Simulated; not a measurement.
Ideal-gas functions of `Cl[Si]1(I)CO1` at 298.15 K and 1 bar, from a frequency run at PBE0-D4/def2-TZVP.

Molar mass 220.47 g/mol, point group C1 (symmetry number 1), electronic degeneracy 1, moments of inertia 184.478, 509.969, 658.885 u Å². Harmonic wavenumbers (cm⁻¹, unscaled): 133, 169, 188, 231, 331, 549, 709, 771, 783, 1044, 1093, 1140, 1459, 3109, 3196.

Use S(trans) = R[1.5 ln M + 2.5 ln T − 1.1517]; rotational temperatures θ = 24.2544 K / I; S(rot) = R[ln(√π/σ · √(T³/θAθBθC)) + 1.5]; for each mode x = 1.438777 ν̃/T, S = R[x/(eˣ − 1) − ln(1 − e⁻ˣ)] and H = RT x/(eˣ − 1); 1 cm⁻¹ = 0.0119627 kJ/mol; R = 8.31446 J/(mol·K).

Q: By hand: the entropy, in J/(mol·K).

A: Translation 176.1. Rotation: θ = 0.1315, 0.0476, 0.0368 K, giving 123.1. Vibration, mode by mode: 12.14, 10.24, 9.40, 7.83, 5.25, 2.29, 1.24, 0.97, 0.93, 0.33, 0.27, 0.22, 0.06, 0.00, 0.00, in all 51.2. Electronic 0.0. Sum 350.4 J/(mol·K).

Q: By hand: H − E and G − E in kJ/mol, counted from the electronic energy.

A: Zero-point energy ½ × 14905 × 0.0119627 = 89.2; thermal vibration 8.7; translation, rotation and pV give 4 RT = 9.9. H − E = 107.8 kJ/mol, and G − E = 107.8 − 298.15 × 350.4/1000 = 3.3 kJ/mol.

Vibration gives 15 % of the entropy, 12.1 J/(mol·K) of it from the mode under 150 cm⁻¹: soft modes count most, and the harmonic formula is weakest for them. The sum counts one conformer and one mirror image; others add a mixing term.

Wall times of runs on this molecule (7 atoms): PBE0-D4/def2-TZVP relaxation, 18 s; PBE0-D4/def2-TZVP vibrational analysis, 83 s. They ran on 4 threads of Intel Xeon Platinum 8488C. The hosts were shared with other jobs. The program was a development build.
